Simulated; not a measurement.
Reactions of FH₆PSi₂ (`F[SiH]([SiH3])P`).

Program: an electronic-structure code. Geometries: PBE0-D4/def2-TZVP. ΔE: electronic, gas phase. CBS: MP2 limit from def2 TZ/QZ plus the TZ coupled-cluster correction, frozen cores. This one scheme is used for every species. For Se outer-core shells are correlated without core-valence functions, which leaves a few kJ/mol of doubt a bond. Scalar relativity is left out up to krypton. Each species was taken in one conformer, which may not be the lowest.

| reaction | MP2/CBS(def2) (kcal/mol) | CCSD(T)/CBS(def2) (kcal/mol) |
| --- | --- | --- |
| `F[SiH]([SiH3])P` + H₂O → `O[SiH]([SiH3])P` + H–F | 8.8 | 9.4 |
| `F[SiH]([SiH3])P` + H₂S → `F[SiH]([SiH3])S` + PH₃ | -11.7 | -10.9 |
| `F[SiH]([SiH3])P` + NH₃ → `N[SiH](F)P` + SiH₄ | -20.0 | -18.3 |
| `F[SiH]([SiH3])P` + H₂ → PH₃ + `F[SiH2][SiH3]` | 2.9 | 1.4 |
| `F[SiH]([SiH3])P` + `SC=[Se]` → `PSC=[Se]` + `F[SiH2][SiH3]` | 3.2 | 4.5 |

Largest T1 diagnostic: 0.017, for `SC=[Se]`.

Wall-clock times of runs on species here: PBE0-D4/def2-TZVP vibrational analysis (13 runs), 0.15 s to 3.6 min each. They ran on 2 threads of various AMD EPYC, Arm Neoverse and Intel Xeon processors (where recorded). Some shared hosts; development build.
